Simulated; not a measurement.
Gas-phase electronic energies from the program, PBE0-D4/def2-TZVP geometries. CCSD(T)/CBS is the MP2 limit (def2-TZVPP, def2-QZVPP) plus CCSD(T) − MP2 in def2-TZVPP, frozen cores. This one scheme is used for every species. Functionals use def2-TZVPP.

Reaction (substitution at a C–Si bond): `C=C([SiH3])[SiH3]` + H–F → `C=C(F)[SiH3]` + SiH₄

| level | ΔE (kcal/mol) |
| --- | --- |
| B2PLYP | 16.2 |
| MP2/CBS(def2) | 23.8 |

Q: What does CCSD(T)/CBS give? (An estimate is asked.)

A: The calculation gave: +20.5 kcal/mol. The listed levels differ from it by -4.3, 3.3 kcal/mol.

Largest T1 diagnostic among the species: 0.013.

The D4 term adds +3.0 kcal/mol with B3LYP and +1.6 kcal/mol with PBE0; it sums over pairs of atoms, weighted by their polarisabilities, and B3LYP, whose exchange is more repulsive, gets the larger term. In def2-TZVPP, CCSD(T) changes the Hartree–Fock value by +5.4 kcal/mol (the triples alone add +0.5 kcal/mol) and MP2 changes it by +8.6 kcal/mol.

B3LYP here is the variant with VWN-RPA as its local correlation; programs differ in this.

CCSD(T)/CBS has its own doubt, a few kJ/mol and more with outer-core shells, so smaller differences from it don't rank the levels.

Wall times of runs on species here (2 to 12 atoms): PBE0-D4/def2-TZVPP single point (4 runs), 0.15 to 2.7 s each; CCSD(T)/def2-TZVPP single point (4 runs), 0.25 to 89 s each. They ran on 2 to 4 threads of Arm Neoverse V2 (where recorded). Some hosts were shared with other jobs. The program was a development build.
